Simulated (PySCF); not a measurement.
AlCl₂H₄NO, neutral, multiplicity 1. Atoms are numbered in the order given.

```xyz
9

Al    -0.2222    -0.2169     0.0000
Cl     0.0271     0.9082    -1.7959
Cl     0.0271     0.9082     1.7959
O     -1.3360    -1.5236     0.0000
H     -2.2918    -1.4330     0.0000
N      1.4109    -1.3760     0.0000
H      1.0876    -2.3480     0.0000
H      1.9910    -1.2280     0.8294
H      1.9910    -1.2280    -0.8294
```

Geometry: r2SCAN-D4/def2-SVP. The structure was generated by enumeration; whether it is a known compound was not checked. One conformer was computed; it need not be the lowest.

Calculation: PBE/def2-TZVP run with PySCF.

Computed frontier levels, gap, dipole moment and polarisability:
The highest occupied level is -6.68 eV, the lowest empty level comes out as -1.12 eV and the orbital gap is 5.56 eV. The dipole moment is 5.03 D, the quadrupole, principal values (traceless, Buckingham form, about the centre of nuclear charge) is -13.22, -5.95, 19.17 D·Å and the mean static polarisability is 61.1 bohr³ (9.06 Å³). The polarisability, principal values is 56.1, 60.3, 67.0 bohr³.
